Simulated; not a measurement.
Reactions of `CB(N)[SiH2]O`.

Program: an electronic-structure code. Geometries: PBE0-D4/def2-TZVP. ΔE: electronic, gas phase. CCSD(T)/CBS is the MP2 limit (def2-TZVPP, def2-QZVPP) plus CCSD(T) − MP2 in def2-TZVPP, frozen cores. This one scheme is used for every species, atoms too. Functionals use def2-TZVPP. No spin–orbit coupling; open shells (•) take unrestricted orbitals. Spin–orbit coupling would lower the free atoms: a little for B, C, O, Si. One conformer a species, not always the lowest.

```csv
reaction,CCSD(T)/CBS(def2) (kJ/mol)
`CB(N)[SiH2]O` + HCl → `CB(N)[SiH2]Cl` + H₂O,-23
`CB(N)[SiH2]O` → B• + C• + 8 H• + N• + O• + Si•,4809
`CB(N)[SiH2]O` → `[CH2]` (triplet) + `NB[SiH2]O`,?
`CB(N)[SiH2]O` + `C[SiH](O)F` → `O[SiH2]C[SiH](O)F` + `CBN`,-53
`CB(N)[SiH2]O` → `BN[SiH2]OC`,?
`CB(N)[SiH2]O` + H₂ → `CB(N)[SiH3]` + H₂O,54
`CB(N)[SiH2]O` + H₂ → `CBN` + `O[SiH3]`,-44
`CB(N)[SiH2]O` + H₂ → `CB[SiH2]O` + NH₃,120
`CB(N)[SiH2]O` + `OCO` → `OCO[SiH2]O` + `CBN`,?
`CB(N)[SiH2]O` + `[SiH3][SiH2]S` → `CB[SiH2]O` + `N[SiH]([SiH3])S`,89
```

**Question.** Fill in the missing values. (An estimate is asked.)

**Answer.** Computed: `CB(N)[SiH2]O` → `[CH2]` (triplet) + `NB[SiH2]O`: +478.7 kJ/mol; `CB(N)[SiH2]O` → `BN[SiH2]OC`: +17.7 kJ/mol; `CB(N)[SiH2]O` + `OCO` → `OCO[SiH2]O` + `CBN`: -138.4 kJ/mol.

Largest T1 diagnostic: 0.014, for B•.

Wall times of runs on species here: PBE0-D4/def2-TZVP vibrational analysis (13 runs), 0.15 s to 3.9 min each. They ran on 2 to 4 threads of various AMD EPYC, Arm Neoverse and Intel Xeon processors (where recorded). Some shared hosts; development build.
